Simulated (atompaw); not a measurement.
Plane-wave convergence, PAW (atompaw) potential for thorium (Th)

thorium, PAW, made with atompaw 4.2.0.5 (PBE, scalar-relativistic). Core [Xe] 4f14 5d10, reference 5f0 6s2 6p6 6d2 7s2 7p0. Waves: 6s (bound): rc 2.10 bohr; 7s (bound): rc 3.00 bohr; 6p (bound): rc 2.25 bohr; 7p (bound, empty): rc 3.00 bohr; 6d (bound): rc 3.00 bohr; 6d channel at 1.45 Ry: rc 3.00 bohr; 5f (bound, empty): rc 3.00 bohr; 5f channel at 0.55 Ry: rc 3.00 bohr. Local part: bessel scheme, radius 1.94 bohr. Core correction: smooth core density matched at 2.80 bohr. Augmentation charge: sinc compensation charge, radius 2.75 bohr; PAW radius 3.00 bohr; waves and projectors: modrrkj vanderbiltortho.

The pseudo-atom Hamiltonian at the reference potential is diagonalised in spherical Bessel functions j_l(qr) that vanish at 20 bohr, with q² up to the cutoff. All-electron valence levels (Ry): 6s -3.3726, 7s -0.3244, 6p -1.7146, 7p -0.0917, 6d -0.2267, 5f -0.2796.

Problem. How do the lowest levels (Ry) of each channel move with the cutoff, and are there ghosts?

Solution.

```csv
cutoff (Ry),s #1,s #2,s #3,p #1,p #2,p #3,d #1,d #2,f #1,Σ f·Δε (mRy)
8,-3.3714,-0.3243,-0.0008,-1.6990,-0.0912,0.0498,-0.2261,0.0472,-0.2235,97.7
10,-3.3720,-0.3243,-0.0008,-1.7125,-0.0916,0.0496,-0.2265,0.0472,-0.2675,14.8
12,-3.3721,-0.3244,-0.0008,-1.7143,-0.0917,0.0496,-0.2265,0.0472,-0.2779,3.9
18,-3.3726,-0.3244,-0.0008,-1.7145,-0.0917,0.0496,-0.2267,0.0471,-0.2792,1.0
21,-3.3726,-0.3244,-0.0008,-1.7146,-0.0917,0.0496,-0.2267,0.0471,-0.2795,0.3
25,-3.3726,-0.3244,-0.0008,-1.7146,-0.0917,0.0496,-0.2267,0.0471,-0.2796,0.1
400,-3.3727,-0.3244,-0.0008,-1.7146,-0.0917,0.0496,-0.2267,0.0471,-0.2796,0.0
```

Result: no extra level below or beside the all-electron valence levels (s, p, d, f tested); 10 mRy is reached at 12 Ry and 1 mRy at 18 Ry.

Time and hardware: the atompaw run behind this took 9.9 s of wall time on one thread (processor not recorded).
